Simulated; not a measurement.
Reactions of C$_{2}$H$_{6}$Cl$_{2}$Si (`CC(Cl)[SiH2]Cl`).

Calculated with an electronic-structure code (gas phase, PBE0-D4/def2-TZVP geometries, no zero-point term in ΔE). CBS: MP2 limit from def2 TZ/QZ plus the TZ coupled-cluster correction, frozen cores. This one scheme is used for every species. Triplets are unrestricted, without spin–orbit coupling. def2 core potentials past Kr. For I outer-core shells are correlated without core-valence functions, which leaves a few kJ/mol of doubt a bond. One conformer a species, not always the lowest.

Q: Order these by ΔE at CCSD(T)/CBS, lowest first. (Best estimate.)
A. `CC(Cl)[SiH2]Cl` + HI → `CC(Cl)I` + `[SiH3]Cl`
B. `CC(Cl)[SiH2]Cl` → `ClC[SiH2]Cl` + `[CH2]` (triplet)
C. `CC(Cl)[SiH2]Cl` + CH₄ → `CC(C)[SiH2]Cl` + HCl
D. `CC(Cl)[SiH2]Cl` → `CCCl` + `[SiH]Cl`
E. `CC(Cl)[SiH2]Cl` → `C[SiH](Cl)CCl`
F. `CC(Cl)[SiH2]Cl` + `NCF` → `FCN[SiH2]Cl` + `CCCl`
G. `CC(Cl)[SiH2]Cl` + H₂O → `CC(Cl)[SiH2]O` + HCl
H. `CC(Cl)[SiH2]Cl` + H₂ → `CC([SiH3])Cl` + HCl

A: F (-56.3 kJ/mol), E (-44.6 kJ/mol), C (-8.9 kJ/mol), G (+8.6 kJ/mol), A (+46.2 kJ/mol), H (+84.2 kJ/mol), D (+193.3 kJ/mol), B (+444.7 kJ/mol).

Largest T1 diagnostic: 0.013, for `[SiH]Cl`.

Wall-clock times of runs on species here (2 to 14 atoms): PBE0-D4/def2-TZVP relaxation (18 runs), 0.15 to 47 s each; PBE0-D4/def2-TZVP vibrational analysis (17 runs), 0.15 s to 4 min each. They ran on 2 to 4 threads of various AMD EPYC, Arm Neoverse and Intel Xeon processors (where recorded). Some hosts were shared, so the times are rough. The program was a development build.
